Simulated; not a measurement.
`CS[CH2][ZnH]` + `OC(F)F` → `FC(F)[O][ZnH]` + `CSC` at 400 K and 1 bar (ligand exchange at a Zn–C bond).

Gas-phase electronic energies from the program, PBE0-D4/def2-TZVP geometries. CBS: MP2 limit from def2 TZ/QZ plus the TZ coupled-cluster correction, frozen cores. Scalar relativity is left out up to krypton. Each species was taken in one conformer, which may not be the lowest.

| species | CCSD(T)/CBS energy (Eh) | H − E (kJ/mol) | S (J/(mol·K)) |
| --- | --- | --- | --- |
| `CS[CH2][ZnH]` | -2255.84623 | 218.3 | 378.2 |
| `OC(F)F` | -314.01610 | 117.8 | 293.0 |
| `FC(F)[O][ZnH]` | -2092.41029 | 114.2 | 369.3 |
| `CSC` | -477.48821 | 222.1 | 306.3 |

H − E and S are ideal-gas, rigid-rotor, harmonic terms from PBE0-D4/def2-TZVP, for one conformer and one mirror image of each species. 1 Eh = 2625.50 kJ/mol, R = 8.31446 J/(mol·K).

Q: By hand: ΔE, ΔH, ΔS and ΔG.

A: ΔE = (-2092.41029) + (-477.48821) − (-2255.84623) − (-314.01610) = -0.03617 Eh = -95.0 kJ/mol. Δ(H − E) = 114.2 + 222.1 − 218.3 − 117.8 = 0.2, so ΔH = -94.8 kJ/mol. ΔS = 369.3 + 306.3 − 378.2 − 293.0 = 4.4 J/(mol·K). ΔG = -94.8 − 400 × (4.4)/1000 = -96.6 kJ/mol.

Q: By hand: the equilibrium constant, and the temperature at which ΔG would vanish if ΔH and ΔS stayed fixed.

A: log₁₀ K = −ΔG/(RT ln 10) = 12.6. ΔH and −TΔS have one sign here, so there is no such temperature. One of them is within its doubt of zero, so this could turn.

The number of gas molecules stays the same, so ΔS is small and ΔH decides. A doubt of 5 kJ/mol in ΔE shifts log₁₀ K by 0.7 here. Other conformers and mirror images would add mixing entropy, several J/(mol·K) or more a flexible species. Modes under 60 cm⁻¹, often nearly free rotors, make the harmonic entropy too high. These are equilibria of isolated gas molecules and say nothing of rates. Largest T1 diagnostic: 0.015 (customary marks: 0.02 for closed shells, 0.045 for open ones).

Wall-clock times of runs on species here (6 to 10 atoms): PBE0-D4/def2-TZVP relaxation (4 runs), 11 to 49 s each; PBE0-D4/def2-TZVP vibrational analysis (4 runs), 39 s to 2.5 min each. They ran on 2 to 4 threads of Arm Neoverse N1 or Arm Neoverse V2 (where recorded). Some hosts were shared with other jobs. The program was a development build.
